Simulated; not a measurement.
Species: germanene flake of 1 rings (a six-membered ring drawn like benzene, but far from benzene's shape at the GFN2-xTB geometry used here: wide and narrow ring angles alternate, and the hydrogens on the three narrow corners are bent steeply to one side of the ring) `[GeH]1=[GeH][GeH]=[GeH][GeH]=[GeH]1`, charge 0, multiplicity 1, gas phase. Level: PBE0-D3(BJ)/def2-SVP // GFN2-xTB.  1 Ha = 27.2114 eV.

| state (all at the geometry of the parent) | total energy (Ha) |
|---|---|
| parent, N electrons | -12462.44785 |
| N − 1 electrons | -12462.17232 |
| N + 1 electrons | -12462.51634 |

Question: Work out the vertical ionisation energy, the vertical electron affinity, and from them the chemical potential μ = −(IE + EA)/2, the hardness η = IE − EA and the electrophilicity μ²/(2η).

Answer: IE = E(N − 1) − E(N) = 0.27553 Ha = 7.50 eV. EA = E(N) − E(N + 1) = 0.06849 Ha = 1.86 eV. Both are measured against an electron at rest far away. Fundamental gap IE − EA = 5.64 eV. The basis has no diffuse functions, which puts the anion too high, so the affinity is too small and the gap too large. μ = −(7.50 + 1.86)/2 = -4.68 eV. η = 5.64 eV. μ²/(2η) = 1.94 eV.
